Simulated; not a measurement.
Species: neutral tennessine. Configuration: [Rn] 5f14 6d10 7p5 6f2 (a chosen configuration; the ground configuration is not known). Method: scalar-relativistic Kohn-Sham, AM05, spin-polarised, spherical densities, finite nucleus; open shells are filled with parallel spins first (spin-orbit coupling, left out, can overturn this in heavy ions); Fermi nuclear charge, rms radius 6.13 fm (estimated from 0.836 A^(1/3) + 0.57 fm); computed with a radial shooting solver on a logarithmic mesh with Libxc functionals.

Unscreened Slater integrals over Kohn-Sham orbitals (hartree). They are taken over the spin-up orbitals. Empty in this configuration: 7s.

integral       value
F0(6f,6f)    0.11194
F2(6f,6f)   0.045053
F4(6f,6f)   0.027195
F6(6f,6f)   0.019296
F0(6f,7p)    0.16624
F2(6f,7p)   0.053317
G2(6f,7p)   0.040258
G4(6f,7p)   0.026930
F0(6f,6d)    0.17888
F2(6f,6d)   0.033843
F4(6f,6d)   0.016544
G1(6f,6d)   0.025011
G3(6f,6d)   0.015221
G5(6f,6d)   0.010776
F0(6f,6p)    0.18090
F2(6f,6p)   0.024349
G2(6f,6p)  0.0081898
G4(6f,6p)  0.0056935
F0(6f,7s)    0.17457
G3(6f,7s)   0.025331
F0(7p,7p)    0.35855
F2(7p,7p)    0.19838
F0(7p,6d)    0.43130
F2(7p,6d)    0.15707
G1(7p,6d)   0.062030
G3(7p,6d)   0.052949
F0(7p,6p)    0.44572
F2(7p,6p)    0.12085
G0(7p,6p)   0.018736
G2(7p,6p)   0.026597
F0(7p,7s)    0.40602
G1(7p,7s)    0.20299
F0(6d,6d)    0.67721
F2(6d,6d)    0.36646
F4(6d,6d)    0.24973
F0(6d,6p)    0.75441
F2(6d,6p)    0.38559
G1(6d,6p)    0.44292
G3(6d,6p)    0.28210
F0(6d,7s)    0.55723
G2(6d,7s)    0.18352
F0(6p,6p)    0.87902
F2(6p,6p)    0.48289
F0(6p,7s)    0.59045
G1(6p,7s)   0.078847
F0(7s,7s)    0.49632

Derived for the open shells (J is the average intra-shell exchange parameter used in DFT+U). 7p: J = F2/5 = 0.03968 hartree. 6f: F4/F2 = 0.604, F6/F2 = 0.428, J = (286 F2 + 195 F4 + 250 F6)/6435 = 0.003576 hartree.

Cost: the calculation behind this took 0.52 s (wall time) on one thread (processor not recorded).
